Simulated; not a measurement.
Reactions of C8H10O (`Cc1cccc(O)c1C`).

Isolated molecules relaxed with PBE0-D4/def2-TZVP; ΔE leaves out vibrations. CCSD(T)/CBS adds triple-zeta CCSD(T) − MP2 to the extrapolated MP2 energy (def2 sets, frozen cores). This one scheme is used for every species. Functionals use def2-TZVPP. B3LYP here is the variant with VWN-RPA as its local correlation; programs differ in this. Triplets are unrestricted, without spin–orbit coupling. def2 core potentials past Kr. For In, Sn outer-core shells are correlated without core-valence functions, which leaves a few kJ/mol of doubt a bond. Each species was taken in one conformer, which may not be the lowest.

```json
{"reaction": "`Cc1cccc(O)c1C` + `[CH3][SnH]([OH])[SH]` → `C[O][SnH]([CH3])[SH]` + `Cc1cccc(O)c1`", "ωB97M-V (kJ/mol)": "64", "PBE0-D4 (kJ/mol)": "65", "B3LYP-D4 (kJ/mol)": "58", "CCSD/CBS(def2) (kJ/mol)": "63"}
{"reaction": "`Cc1cccc(O)c1C` → `[CH2]` (triplet) + `Cc1ccccc1O`", "ωB97M-V (kJ/mol)": "442", "PBE0-D4 (kJ/mol)": "439", "B3LYP-D4 (kJ/mol)": "431", "CCSD/CBS(def2) (kJ/mol)": "427"}
{"reaction": "`Cc1cccc(O)c1C` + `C=C[Si](N)(O)Cl` → `C=C[Si](N)(Cl)OC` + `Cc1ccccc1O`", "ωB97M-V (kJ/mol)": "55", "PBE0-D4 (kJ/mol)": "58", "B3LYP-D4 (kJ/mol)": "49", "CCSD/CBS(def2) (kJ/mol)": "56"}
{"reaction": "`Cc1cccc(O)c1C` + H₂ → `Cc1ccccc1O` + CH₄", "ωB97M-V (kJ/mol)": "-65", "PBE0-D4 (kJ/mol)": "-63", "B3LYP-D4 (kJ/mol)": "-67", "CCSD/CBS(def2) (kJ/mol)": "-69"}
{"reaction": "`Cc1cccc(O)c1C` + `NB(N)O` → `COB(N)N` + `Cc1cccc(O)c1`", "ωB97M-V (kJ/mol)": "56", "PBE0-D4 (kJ/mol)": "59", "B3LYP-D4 (kJ/mol)": "52", "CCSD/CBS(def2) (kJ/mol)": "58"}
{"reaction": "`Cc1cccc(O)c1C` + `C[NH][InH][OH]` → `C[N](C)[InH][OH]` + `Cc1ccccc1O`", "ωB97M-V (kJ/mol)": "31", "PBE0-D4 (kJ/mol)": "31", "B3LYP-D4 (kJ/mol)": "26", "CCSD/CBS(def2) (kJ/mol)": "28"}
{"reaction": "`Cc1cccc(O)c1C` → `[CH2]` (triplet) + `Cc1cccc(O)c1`", "ωB97M-V (kJ/mol)": "444", "PBE0-D4 (kJ/mol)": "441", "B3LYP-D4 (kJ/mol)": "433", "CCSD/CBS(def2) (kJ/mol)": "429"}
{"reaction": "`Cc1cccc(O)c1C` + H₂ → `Cc1cccc(O)c1` + CH₄", "ωB97M-V (kJ/mol)": "-63", "PBE0-D4 (kJ/mol)": "-61", "B3LYP-D4 (kJ/mol)": "-65", "CCSD/CBS(def2) (kJ/mol)": "-66"}
```

(1) Give the CCSD(T)/CBS values in the same order. (Estimate.)

Largest T1 diagnostic: 0.016, for `C[N](C)[InH][OH]`.

Answers

(1) Computed: 66, 440, 58, -63, 61, 29, 443, -60 kJ/mol.

Wall times of runs on species here (2 to 19 atoms): PBE0-D4/def2-TZVPP single point (14 runs), 0.05 to 13 s each on 2 to 4 threads, plus one NVIDIA H100 GPU for 7 of the runs; B97M-V/def2-TZVPP single point (9 runs), 0.15 to 12 s each on 2 to 4 threads, plus one NVIDIA H100 GPU for 3 of the runs; CCSD(T)/def2-TZVPP single point (14 runs), 0.1 s to 4 min each on 2 to 4 threads, plus one NVIDIA H100 GPU for 7 of the runs; PBE0-D4/def2-TZVP vibrational analysis (9 runs), 0.15 s to 3.3 min each on 2 to 4 threads, plus one NVIDIA H100 GPU for 3 of the runs. They ran on various AMD EPYC, Arm Neoverse and Intel Xeon processors (where recorded). Some hosts and some GPUs were shared, so the times are rough. The program was a development build.
